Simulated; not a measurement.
Re2+, configuration [Xe] 4f14 5d4 6s1 (not the ground configuration). Calculated with a radial shooting solver on a logarithmic mesh with Libxc functionals: Dirac Kohn-Sham, PBEsol, spin-unpolarised, spherical densities, finite nucleus; open shells fill j = l - 1/2 first; Fermi nuclear charge, rms radius 5.3698 fm.

X-ray form factor f0, the Fourier transform of the density (f0(0) = 73):

sin(theta)/lambda (1/angstrom)  f0 (electrons)
0.05                                    72.189
0.1                                     69.975
0.15                                    66.863
0.2                                     63.353
0.25                                    59.775
0.3                                     56.297
0.4                                     49.899
0.5                                     44.352
0.6                                     39.601
0.8                                     31.957
1                                       26.162
1.25                                    21.041
1.5                                     17.773
2                                       14.052

The calculation behind this took 0.35 s (wall time) on one thread (processor not recorded).
